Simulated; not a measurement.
## C4H6AlF: where a starting geometry ends

The starting geometry of this gas-phase singlet was optimised with r2SCAN-D4.

```xyz
12

C    -2.2498    1.0747    0.2850
C    -1.6224    1.7578    1.1948
C    -0.6345    2.5841    1.5997
C     0.8961    0.7694   -0.9887
Al   -0.7155    1.8446   -0.7581
F     0.4460    2.1157    2.2601
H    -3.1869    0.5198    0.3564
H    -0.7531    3.6708    1.6879
H    -1.0810    3.1806   -1.5349
H     0.7830    0.0278   -1.7987
H     1.7744    1.3872   -1.2404
H     1.1348    0.2096   -0.0688
```

Problem. Predict what it relaxes into with B3LYP/def2-SVP.

Solution. A bond breaks, giving a structure given below by its coordinates. Contacts that open: C2–Al5 (2.16 → 2.85 Å).

The energy falls by 0.16 eV over 81 steps:

| step | E − E(last) (eV) |
| --- | --- |
| 1 | 0.161 |
| 10 | 0.112 |
| 19 | 0.095 |
| 28 | 0.053 |
| 37 | 0.008 |
| 45 | 0.003 |
| 54 | 0.002 |
| 63 | 0.001 |
| 72 | 0.000 |
| 81 | 0.000 |

Final geometry (Å):

```json
{"atom": "C", "x (Å)": "-1.1901", "y (Å)": "1.2818", "z (Å)": "0.6512"}
{"atom": "C", "x (Å)": "-1.4549", "y (Å)": "2.1908", "z (Å)": "1.5637"}
{"atom": "C", "x (Å)": "-1.6884", "y (Å)": "3.1562", "z (Å)": "2.4248"}
{"atom": "C", "x (Å)": "0.7285", "y (Å)": "0.2690", "z (Å)": "-1.9996"}
{"atom": "Al", "x (Å)": "0.1964", "y (Å)": "1.6333", "z (Å)": "-0.6972"}
{"atom": "F", "x (Å)": "-1.0330", "y (Å)": "3.2661", "z (Å)": "3.5992"}
{"atom": "H", "x (Å)": "-1.7522", "y (Å)": "0.3343", "z (Å)": "0.6978"}
{"atom": "H", "x (Å)": "-2.4367", "y (Å)": "3.9399", "z (Å)": "2.2720"}
{"atom": "H", "x (Å)": "0.8570", "y (Å)": "3.0745", "z (Å)": "-0.6787"}
{"atom": "H", "x (Å)": "0.1757", "y (Å)": "-0.6791", "z (Å)": "-1.8988"}
{"atom": "H", "x (Å)": "0.5831", "y (Å)": "0.6350", "z (Å)": "-3.0321"}
{"atom": "H", "x (Å)": "1.8058", "y (Å)": "0.0405", "z (Å)": "-1.9078"}
```

The end wasn't checked by frequencies. Run with an electronic-structure code, 4.6 min on 2 threads of Intel(R) Xeon(R) Platinum 8488C (Sapphire Rapids), with other jobs on the host.
